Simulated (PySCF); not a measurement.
Coordinates in bohr (charge 0 multiplicity 1):
```
Ac   -1.2461    0.0000   -1.2951
S    -5.1508    0.0000    1.2695
I     3.5276    0.0000    1.9975
```

All numbers come from PBE0 in PySCF with Ac Stuttgart RSC 1997 with ECP60, S def2-TZVP, I def2-TZVP with ECP28; scalar-relativistic core potentials, no spin–orbit coupling; density-fitted integrals.

This geometry of AcSI is a stationary point at this level.

Problem. What is the point group?

Solution. Cs.

Problem. Is it a minimum?

Solution. Yes: all harmonic wavenumbers are real, though the softest, 57 cm⁻¹, leaves little margin.

Problem. Which band is strongest in the infrared?

Solution. 425 cm⁻¹ (a'), 92 km/mol.

Problem. What are the dipole moment and the gap between the highest occupied and lowest empty levels?

Solution. 8.76 D and 3.40 eV.

Problem. Give the ideal-gas entropy at 298.15 K and 1 bar by parts.

Solution. translation 183.1, rotation 126.0, vibration 33.6, spin 0.0; total 342.7 J/(mol K).

This need not be the most stable arrangement of these atoms. No spin–orbit coupling is included, which matters more the heavier the element.

Run time: the PySCF run behind this (3 atoms in its input) took 2.2 min of wall time on 8 threads (processor not recorded).
